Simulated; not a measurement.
Results of a calculation; reference values are marked as such.
Pb I, configuration [Hg] 6p1 7s1 (not the ground configuration). Level of theory: scalar-relativistic Kohn-Sham, PBEsol, spin-polarised, spherical densities, point nucleus; open shells are filled with parallel spins first (spin-orbit coupling, left out, can overturn this in heavy ions) (a radial shooting solver on a logarithmic mesh with Libxc functionals).

Unscreened Slater integrals over Kohn-Sham orbitals (eV). They are taken over the spin-up orbitals. Empty in this configuration: 7p.

| integral | value |
|---|---|
| F0(7s,7s) | 3.6591 |
| F0(7s,6p) | 4.4736 |
| G1(7s,6p) | 0.59249 |
| F0(7s,6s) | 4.6178 |
| G0(7s,6s) | 0.18287 |
| F0(7s,5d) | 4.7740 |
| G2(7s,5d) | 0.16825 |
| F0(7s,7p) | 2.9859 |
| G1(7s,7p) | 1.5347 |
| F0(6p,6p) | 7.8953 |
| F2(6p,6p) | 4.1903 |
| F0(6p,6s) | 8.9880 |
| G1(6p,6s) | 5.2884 |
| F0(6p,5d) | 9.9169 |
| F2(6p,5d) | 2.9100 |
| G1(6p,5d) | 1.1697 |
| G3(6p,5d) | 0.95828 |
| F0(6p,7p) | 3.3776 |
| F2(6p,7p) | 0.76249 |
| G0(6p,7p) | 0.18782 |
| G2(6p,7p) | 0.24414 |
| F0(6s,6s) | 10.860 |
| F0(6s,5d) | 12.916 |
| G2(6s,5d) | 2.7638 |
| F0(6s,7p) | 3.4768 |
| G1(6s,7p) | 0.34730 |
| F0(5d,5d) | 18.867 |
| F2(5d,5d) | 9.8022 |
| F4(5d,5d) | 6.5213 |
| F0(5d,7p) | 3.5745 |
| F2(5d,7p) | 0.34472 |
| G1(5d,7p) | 0.10942 |
| G3(5d,7p) | 0.095425 |
| F0(7p,7p) | 2.6228 |
| F2(7p,7p) | 1.3999 |

Derived for the open shells (J is the average intra-shell exchange parameter used in DFT+U). 6p: J = F2/5 = 0.8381 eV.

Time and hardware: the run behind this took 0.32 s of wall time on one thread of AMD EPYC 7R43. The host was shared with other jobs, which can slow a run.
